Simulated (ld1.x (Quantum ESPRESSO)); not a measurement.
zinc (Zn) TM: all-electron and pseudo phase curves

```
Element                 : Zn (Z = 30)
Generator               : ld1.x (Quantum ESPRESSO) 7.5
Type                    : norm-conserving Troullier–Martins (Kleinman–Bylander form)
Functional              : LDA (PZ)
Relativity              : scalar-relativistic
Frozen core             : [Ar]
Valence charge          : 12
Reference configuration : 3d10 4s2 4p0
Partial waves           : 4s (bound): rc 2.20 bohr; 4p (bound, empty): rc 3.35 bohr; 3d (bound): rc 1.15 bohr
Local potential         : all-electron potential smoothed inside 1.05 bohr (lloc = -1)
Core correction         : a·sin(br)/r model core inside 1.20 bohr
```

The phase is arctan(r·u′/u) with u = r·R(r), unwrapped; energies in Ry, scanned from -3 to 5 Ry. A pole is an energy at which the radial function vanishes at the test radius. The pseudo phase is shifted by a multiple of π to meet the all-electron one at the reference energy, and phase errors are pseudo minus all-electron; the curves can meet again beyond the range given. Levels narrower than the energy grid can be missing from the lists of poles.

| channel | radius (bohr) | reference energy (Ry) | poles, all-electron | poles, pseudo | unbroken range about the reference energy with phases within 0.05 rad | phase error 1 Ry above the reference energy (rad) |
| --- | --- | --- | --- | --- | --- | --- |
| s | 3.64 | -0.46 | -0.15, 3.22 | -0.15, 3.10 | below 1.2 | -0.003 |
| p | 3.64 | -0.09 | 0.54, 3.99 | 0.52, 1.50, 4.43 | below 0.9 | -0.041 |
| d | 3.64 | -0.77 | -0.76, 1.77 | -0.76, 1.78 | below 3.1 | +0.001 |

Note: ghost state, extra bound levels that the all-electron valence spectrum of the same l lacks: s at -87.6 eV. A true bound ghost makes a file unfit for plane-wave use.

Phases in the d channel:

```
E (Ry)  all-electron  pseudo
 -3.00         1.416   1.416
 -2.52         1.403   1.403
 -2.04         1.386   1.386
 -1.56         1.361   1.361
 -1.08         1.320   1.320
 -0.60        -1.840  -1.840
 -0.12        -1.973  -1.973
  0.36        -2.378  -2.376
  0.84        -4.036  -4.029
  1.32        -4.566  -4.563
  1.80        -4.719  -4.716
  2.28        -4.824  -4.820
  2.76        -4.976  -4.963
  3.24        -5.607  -5.499
  3.72        -7.394  -7.334
  4.20        -7.684  -7.668
  4.68        -7.777  -7.768
```

Run time: the run behind this needed 1.3 s of wall time on one thread (processor not recorded).
